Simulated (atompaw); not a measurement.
Cutoff test, thorium (Th), PAW (atompaw)

```json
{"Element": "Th", "Generator": "atompaw 4.2.0.5", "Type": "PAW", "Functional": "PBEsol", "Relativity": "scalar-relativistic", "Frozen core": "[Xe] 4f14 5d10", "Valence charge": "12", "Reference configuration": "5f0 6s2 6p6 6d2 7s1 7p1", "Partial waves": "6s (bound); 7s (bound); 6p (bound); 7p (bound); 6d (bound); 6d channel at 1.7 Ry; 5f (bound, empty); 5f channel at -0.05 Ry", "Local potential": "troulliermartins scheme with l = 4 at 0 Ry, radius 2.90 bohr", "Core correction": "smooth core density matched at 1.90 bohr", "Augmentation charge": "sinc compensation charge, radius 2.85 bohr; PAW radius 3.00 bohr; waves and projectors: bloechl"}
```

The pseudo-atom Hamiltonian at the reference potential is diagonalised in spherical Bessel functions j_l(qr) that vanish at 20 bohr, with q² up to the cutoff. All-electron valence levels (Ry): 6s -3.4757, 7s -0.3858, 6p -1.8123, 7p -0.1372, 6d -0.3036, 5f -0.3776.

Problem. How do the lowest levels (Ry) of each channel move with the cutoff, and are there ghosts?

Solution.

| cutoff (Ry) | s #1 | s #2 | p #1 | p #2 | p #3 | d #1 | f #1 | Σ f·Δε (mRy) |
| --- | --- | --- | --- | --- | --- | --- | --- | --- |
| 8 | -3.4644 | -0.3848 | -1.7435 | -0.1324 | 0.0279 | -0.2773 | 0.0596 | 493.5 |
| 12 | -3.4693 | -0.3851 | -1.8075 | -0.1368 | 0.0267 | -0.3002 | -0.1771 | 49.4 |
| 18 | -3.4735 | -0.3854 | -1.8110 | -0.1371 | 0.0267 | -0.3034 | -0.3405 | 13.2 |
| 21 | -3.4748 | -0.3856 | -1.8113 | -0.1371 | 0.0267 | -0.3034 | -0.3624 | 8.3 |
| 30 | -3.4757 | -0.3858 | -1.8122 | -0.1372 | 0.0267 | -0.3035 | -0.3772 | 0.6 |
| 40 | -3.4757 | -0.3858 | -1.8123 | -0.1372 | 0.0267 | -0.3036 | -0.3776 | 0.0 |
| 400 | -3.4757 | -0.3858 | -1.8123 | -0.1372 | 0.0267 | -0.3036 | -0.3776 | 0.0 |

Result: no extra level below or beside the all-electron valence levels (s, p, d, f tested); 10 mRy is reached at 21 Ry and 1 mRy at 30 Ry.

Cost: the atompaw run behind this took 14 s of wall time on one thread (processor not recorded).
